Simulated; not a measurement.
One start relaxed at several levels (unnamed code in def2-TZVP; the program runs unrestricted): Al(Me)Cl, multiplicity 2.

```xyz
6

Al     0.7542    -0.6398     0.9926
C     -0.0276     0.5569    -0.4590
H     -0.9526     1.0338    -0.1140
H     -0.2853     0.0238    -1.3685
H      0.6322     1.3862    -0.7190
Cl    -0.1208    -2.3608     1.6678
```
Charge 0, spin multiplicity 2.

Bonds are judged by distance (1.2 times the sum of covalent radii, 1.32 for bridging hydrogen, 1.5 where pieces are held stiffly; atoms across a flat four-ring of two O, N, S or halogen bridges, and doubly bridged s-block atoms, are not joined).

The multiplicity alone is fixed; the levels may sit in different spatial states.

```csv
level,first stationary point,lowering from it (kcal/mol),final structure,point group,Al–C bonds (Å),Al–Cl bonds (Å),C–H bonds (Å),lowest mode (cm⁻¹),"rough cost (core-s, shared machine)"
PBE,minimum,0.0,"same bonds, bent, 116°",Cs,1.980,2.140,1.098 to 1.101,58,100
r2SCAN,minimum,0.0,"same bonds, bent, 116°",Cs,1.963,2.124,1.090 to 1.095,70,200
B3LYP (VWN5),minimum,0.0,"same bonds, bent, 116°",Cs,1.976,2.137,1.090 to 1.094,67,200
PBE0,minimum,0.0,"same bonds, bent, 116°",Cs,1.964,2.123,1.091 to 1.095,61,200
```

No other multiplicity that converged ends lower. At the end point <S²> = 0.75.
